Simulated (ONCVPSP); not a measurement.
**Plane-wave convergence, ONCV potential for magnesium**

- Element: Mg (Z = 12)
- Generator: ONCVPSP 4.0.1
- Type: optimised norm-conserving Vanderbilt (ONCV)
- Functional: PBE
- Relativity: scalar-relativistic
- Frozen core: [Ne]
- Valence charge: 2
- Reference configuration: 3s2
- Partial waves: 3s: rc 2.75 bohr, ncon 3, nbas 6, qcut 2.8 1/bohr, 2 projectors, debl 0.6 Ha; p scattering state at 0.09 Ha: rc 2.95 bohr, ncon 4, nbas 9, qcut 3.2 1/bohr, 2 projectors, debl 3.7 Ha; d scattering state at 0.03 Ha: rc 2.65 bohr, ncon 3, nbas 7, qcut 4.3 1/bohr, 1 projector
- Local potential: polynomial inside 1.75 bohr (lpopt 5, dvloc0 6 Ha)
- Core correction: Teter function, parameters optimised by the program

In the p channel the program set the typed energies aside and used 0.050, 3.750 Ha.

Question: For each optimised wave give the share of its norm inside rc, the residual kinetic energy above qcut (Ha) and the cutoffs (Ha) for errors of 10, 1, 0.1 and 0.01 mHa per electron.

Answer:

```tsv
wave	norm inside rc	residual KE	10 mHa	1 mHa	0.1 mHa	0.01 mHa
3s	0.435	7.4e-05	1.2	2.7	4.0	11.4
s projector 2	0.272	3.7e-04	2.4	3.5	6.3	13.2
p projector 1	0.079	6.8e-07	0.5	1.0	1.6	3.4
p projector 2	0.163	1.9e-02	6.7	22.0	39.4	47.6
d projector 1	0.004	3.7e-08	0.2	0.8	2.3	4.9
```

The occupied waves need 2.7 Ha and 4.0 Ha for 1 and 0.1 mHa. Rows with under 1 % of the norm inside rc give no meaningful cutoff. The cutoffs count occupied waves only; projector 2 of the p channel, the hardest unoccupied one, needs 22 Ha at the loose tolerance.

Run time: the ONCVPSP run behind this took 3.8 s on one thread (processor not recorded).
